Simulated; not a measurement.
Values are calculated unless marked as measured or tabulated.
All-electron atom: Np XXV in [Xe] 4f14 5d1.

Level of theory: Dirac Kohn-Sham, PBE, spin-unpolarised, spherical densities, finite nucleus; open shells fill j = l - 1/2 first; Fermi nuclear charge, rms radius 5.7436 fm (a radial shooting solver on a logarithmic mesh with Libxc functionals).

Energy parts (hartree):
part                       energy
total                 -28643.0831
kinetic                35279.0769
electron-nucleus      -72586.1090
Hartree                 9129.1169
exchange-correlation    -465.1679

Orbitals (lengths in bohr, moments of r in powers of bohr; r(max) is where P^2 peaks):
orbital	occ.	eigenvalue (hartree)	<r^4>	r(max)	small-component weight
1s1/2	2	-4385.275	1.853e-07	0.007972	1.30e-01
2s1/2	2	-840.1524	0.00002499	0.04777	3.08e-02
2p1/2	2	-812.1079	0.00001421	0.03397	3.10e-02
2p3/2	4	-663.6607	0.00002732	0.04303	2.61e-02
3s1/2	2	-228.7273	0.0008855	0.1348	1.06e-02
3p1/2	2	-215.7901	0.0007478	0.1247	1.06e-02
3p3/2	4	-181.4297	0.001203	0.1426	9.15e-03
3d3/2	4	-160.7313	0.0007578	0.1095	9.04e-03
3d5/2	6	-153.7898	0.0008677	0.1143	8.68e-03
4s1/2	2	-74.03080	0.01759	0.2994	3.90e-03
4p1/2	2	-68.13417	0.01777	0.2950	3.80e-03
4p3/2	4	-59.03048	0.02710	0.3294	3.26e-03
4d3/2	4	-49.57848	0.02780	0.3165	3.05e-03
4d5/2	6	-47.89416	0.03115	0.3263	2.92e-03
4f5/2	6	-35.47450	0.03053	0.2757	2.59e-03
4f7/2	8	-35.02312	0.03217	0.2799	2.54e-03
5s1/2	2	-31.33294	0.2547	0.6069	1.42e-03
5p1/2	2	-28.88956	0.2862	0.6196	1.35e-03
5p3/2	4	-26.30456	0.4022	0.6805	1.19e-03
5d3/2	1	-22.50255	0.5144	0.7120	1.06e-03
5d5/2	0	-22.04196	0.5591	0.7291	1.03e-03
6s1/2	0	-17.33188	2.177	1.096	6.82e-04
6p1/2	0	-16.21827	2.505	1.134	6.50e-04
6p3/2	0	-15.15794	3.249	1.219	5.98e-04

The highest occupied level is 5d3/2 at -612.33 eV. The electron density at the nucleus is 6.755e+06 e/bohr^3. For comparison, the ionisation energy in NIST's Atomic Spectra Database is 626 eV (theoretical). In exact Kohn-Sham theory the highest level is minus the ionisation energy; the functional's error, spin-orbit coupling or QED terms that a run lacks, the filling of open shells and the uncertainty of a tabulated value can all part the two. Summed over all electrons, <r^2> = 9.276 bohr^2, which gives a Langevin (diamagnetic) susceptibility term of -7.35 x 10^-6 cm^3/mol. The density falls to 0.001 e/bohr^3 at r = 1.59 bohr.

Beside tabulated values, note that spin-unpolarised runs miss the spin-polarisation part of the exchange energy of open shells.

Run time: the calculation behind this took 0.15 s on one thread (processor not recorded).
